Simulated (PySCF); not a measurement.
# Static response to an electric field

Species: C₄H₉FOSi₂.
Geometry (GFN2-xTB, Å), atoms numbered from 1 in this order:
```xyz
17
C4H9FOSi2 angstrom
O     -1.4376   -0.5103   -1.9895
C     -1.0627   -0.6088   -0.8360
C     -1.8055    0.0181    0.2745
C     -2.9496    0.6535    0.0558
F     -3.6574    1.2232    1.0316
Si     0.5545   -1.5585   -0.4108
C      1.9645   -0.2850   -0.4210
Si     1.8042    1.1758    0.7920
H     -1.3937   -0.0674    1.2679
H     -3.4100    0.7646   -0.9167
H      0.3870   -2.1583    0.9192
H      0.7368   -2.5856   -1.4362
H      2.0585    0.1171   -1.4310
H      2.8979   -0.8105   -0.2177
H      1.6822    0.6601    2.1581
H      3.0024    2.0135    0.6954
H      0.6214    1.9707    0.4544
```

Level: PBE0/def2-SVPD (PySCF), static field, nuclei fixed, core orbitals frozen in the response. The polarisability tensor in these axes (au):

```
x   122.27  -8.88   0.82
y    -8.88 101.18   9.89
z     0.82   9.89  97.54
```

Task: What are the eigenvalues, a third of the trace, and Δα (Δα² = ½Σ(αi − αj)² over the three pairs)?

Result: Principal values 88.08, 107.14 and 125.78 au; mean 107.00 au = 15.86 Å³ = 17.64 × 10⁻⁴⁰ C²·m²/J; Δα = 32.65 au (31 % of the mean).

Task: What is the dipole moment, and where does it point?

Result: (1.43, -0.15, 1.23) D, 1.89 D in size, pointing from the negative to the positive side. Measured along this direction, the outermost atoms are H10 at the negative end and H15 and H16 at the positive end.

Task: Orientational against electronic polarisability at 400 K (dilute gas, rigid molecules)?

Result: In Gaussian units μ²/3kT = 21.54 Å³ against 15.86 Å³, a ratio of 1.36; the Debye molar polarisation (4π/3)N_A(α + μ²/3kT) is 94.3 cm³/mol, leaving out the vibrational part.

Task: Rayleigh depolarisation ratio (linearly polarised light, static tensor)?

Result: ρ = 3Δα²/(45ᾱ² + 4Δα²) = 3198.9/(515186 + 4265.2) = 0.00616.

Task: What would n − 1 = 2πNα be for an ideal gas of these molecules at 500 K and 1 atm, electronic part alone?

Result: N = p/kT = 1.4678 × 10¹⁹ cm⁻³, so n − 1 = 2π × N × 15.86 × 10⁻²⁴ cm³ = 1462 × 10⁻⁶ at long wavelengths.

Geometry: GFN2-xTB, one conformer, isolated molecule.

The TDDFT PBE0/def2-SVPD run behind this (17 atoms in its input) took 2.4 min of wall time on one thread of Intel Xeon at 2.5 GHz, with a peak memory of 1 GiB. The host was shared, so the time is rough.
